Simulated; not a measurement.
Neutral terbium, 65 electrons, occupied as [Xe] 4f9 6s1 7f1 (not the ground configuration).

Method: scalar-relativistic Kohn-Sham, r2SCAN, spin-polarised, spherical densities, finite nucleus; open shells are filled with parallel spins first (spin-orbit coupling, left out, can overturn this in heavy ions); meta-GGA in the generalised Kohn-Sham scheme; Fermi nuclear charge, rms radius 5.06 fm; computed with a radial shooting solver on a logarithmic mesh with Libxc functionals.

Energy parts (Ry):
| part | energy |
|---|---|
| total | -23418.4786 |
| kinetic | 25202.8471 |
| electron-nucleus | -57204.9094 |
| Hartree | 9096.5155 |
| exchange-correlation | -512.9318 |

Orbitals (lengths in bohr, moments of r in powers of bohr; r(90%) holds 90 % of the orbital's charge):
orbital  occ.  eigenvalue (Ry)  r(90%)
1s up       1        -3817.096  0.0389
1s down     1        -3817.095  0.0389
2s down     1        -634.6727   0.142
2s up       1        -634.6725   0.142
2p up       3        -563.7641   0.132
2p down     3        -563.7633   0.132
3s up       1        -141.7283   0.351
3s down     1        -141.5527   0.350
3p up       3        -119.7464   0.356
3p down     3        -119.5706   0.356
3d up       5        -91.08110   0.337
3d down     5        -90.94500   0.337
4s up       1        -28.84383   0.778
4s down     1        -28.43627   0.778
4p up       3        -21.57350   0.834
4p down     3        -21.16496   0.834
4d up       5        -11.55458   0.938
4d down     5        -11.14334   0.939
5s up       1         -4.08045    1.91
5s down     1         -3.88415    1.95
5p up       3         -2.35058    2.29
5p down     3         -2.21495    2.33
4f up       7         -0.74931    1.53
6s up       1         -0.62363    5.43
4f down     2         -0.38740    1.71
7f up       1         -0.01983    62.6

The highest occupied level is 7f up at -0.270 eV. Summed over all electrons, <r^2> = 2410 bohr^2, which gives a Langevin (diamagnetic) susceptibility term of -1.91e+03 x 10^-6 cm^3/mol. The density falls to 0.001 e/bohr^3 at r = 4.48 bohr. Spin moment in Bohr magnetons: 7. The spin density at the nucleus is 40.11 e/bohr^3 (1s 0.20, 2s -0.35, 3s -15.04, 4s 2.59, 5s 20.69, 6s 32.01). The electron density at the nucleus is 7.2e+05 e/bohr^3 (large components only).

Empty levels of this run are not shown, since the potential may be unsettled where no density lies.

Timing: the run behind this took 0.49 s of wall time on one thread (processor not recorded).
